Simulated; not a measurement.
Reactions of ClF$_{2}$H$_{3}$OSi$_{2}$ (`F[Si](F)(Cl)O[SiH3]`).

Isolated molecules relaxed with PBE0-D4/def2-TZVP; ΔE leaves out vibrations. CBS: MP2 limit from def2 TZ/QZ plus the TZ coupled-cluster correction, frozen cores. This one scheme is used for every species. One conformer a species, not always the lowest.

| reaction | CCSD(T)/CBS(def2) (kJ/mol) |
| --- | --- |
| `F[Si](F)(Cl)O[SiH3]` + NH₃ → `N[Si](F)(F)Cl` + `O[SiH3]` | ? |
| `F[Si](F)(Cl)O[SiH3]` + CH₄ → `C[Si](F)(F)Cl` + `O[SiH3]` | 122 |
| `F[Si](F)(Cl)O[SiH3]` + H₂ → `F[SiH](F)Cl` + `O[SiH3]` | 113 |
| `F[Si](F)(Cl)O[SiH3]` + CH₃SH → `CS[Si](F)(F)Cl` + `O[SiH3]` | 73 |

Problem. Fill in the missing values. (Estimate.)

Solution. The calculation gave: `F[Si](F)(Cl)O[SiH3]` + NH₃ → `N[Si](F)(F)Cl` + `O[SiH3]`: +62.1 kJ/mol.

Largest T1 diagnostic: 0.011, for `CS[Si](F)(F)Cl`.

Wall-clock times of runs on species here: PBE0-D4/def2-TZVP vibrational analysis (9 runs), 0.15 s to 2.7 min each. They ran on 2 to 4 threads of various AMD EPYC, Arm Neoverse and Intel Xeon processors (where recorded). Some shared hosts; development build.
